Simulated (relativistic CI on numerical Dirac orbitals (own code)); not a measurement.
# Hs LXXXIV: q coefficients and field-shift factors

These numbers are calculated, not measured: Dirac-Coulomb-Breit CI, separate exchange-only KLI orbitals for each configuration, derivatives by finite differences, unscaled Slater integrals, QED left out (own radial code, finite nucleus).

CI space (outside the closed core [Ne]): 3s²3p⁶3d⁷, 3s²3p⁵3d⁸, 3s²3p⁴3d⁹, 3s3p⁶3d⁸, 3p⁶3d⁹, 3s3p⁵3d⁹, 3s²3p⁶3d⁶4s, 3s²3p⁶3d⁶4p. Levels of other configurations are missing.

With x = (α/α₀)² − 1 an excitation energy changes as ω = ω₀ + qx; K = 2q/ω₀ is the relative enhancement. Terms are leading LS components, so labels can repeat. The field-shift factor is F = δν/δ⟨r²⟩ for the transition from the lowest level.

Lowest level 3s²3p⁶3d⁷ ⁴F9/2.

```
            Level  ω₀ (cm⁻¹)   q (cm⁻¹)  F (GHz/fm²)
  3s²3p⁶3d⁷ ²P3/2     186749      36660         2.97
  3s²3p⁶3d⁷ ²D5/2     298312      48640         15.7
  3s²3p⁶3d⁷ ⁴F7/2    3275999  3.475e+06          709
  3s²3p⁶3d⁷ ⁴F9/2    3339934  3.445e+06          709
  3s²3p⁶3d⁷ ⁴P3/2    3420156    3.5e+06          716
 3s²3p⁶3d⁷ ²H11/2    3439444  3.423e+06          713
  3s²3p⁶3d⁷ ⁴P5/2    3452059  3.495e+06          714
  3s²3p⁶3d⁷ ²P1/2    3457170  3.491e+06          708
  3s²3p⁶3d⁷ ²F7/2    3565938  3.468e+06          717
  3s²3p⁶3d⁷ ²F5/2    3614000   3.48e+06          719
  3s²3p⁶3d⁷ ²D3/2    3879361  3.511e+06          735
  3s²3p⁶3d⁷ ⁴F5/2    6635296  6.951e+06         1420
  3s²3p⁶3d⁷ ⁴P3/2    6703329  6.965e+06         1420
  3s²3p⁶3d⁷ ²H9/2    6728401  6.906e+06         1420
  3s²3p⁶3d⁷ ²G7/2    6763559  6.916e+06         1420
  3s²3p⁶3d⁷ ⁴P1/2    6772263  6.958e+06         1410
  3s²3p⁶3d⁷ ²D5/2    7120845  6.973e+06         1440
3s²3p⁵3d⁸ ⁴G°11/2    7942961   3.96e+06         1330
 3s²3p⁵3d⁸ ²D°5/2    8108628  3.994e+06         1320
 3s²3p⁵3d⁸ ²F°7/2    8125933  3.992e+06         1310
 3s²3p⁵3d⁸ ⁴F°9/2    8191142   3.98e+06         1340
 3s²3p⁵3d⁸ ²P°1/2    8371881   4.02e+06         1350
 3s²3p⁵3d⁸ ²F°7/2    8550633  4.027e+06         1350
```

At this charge energies of transitions that change n are usually good to better than 1 %, and those within a shell (Δn = 0) to a few per cent.

(1) Which transition from the lowest level has the largest |K|?

Results:

(1) 3s²3p⁶3d⁷ ⁴F7/2 at 3275999 cm⁻¹, K = 2.12.
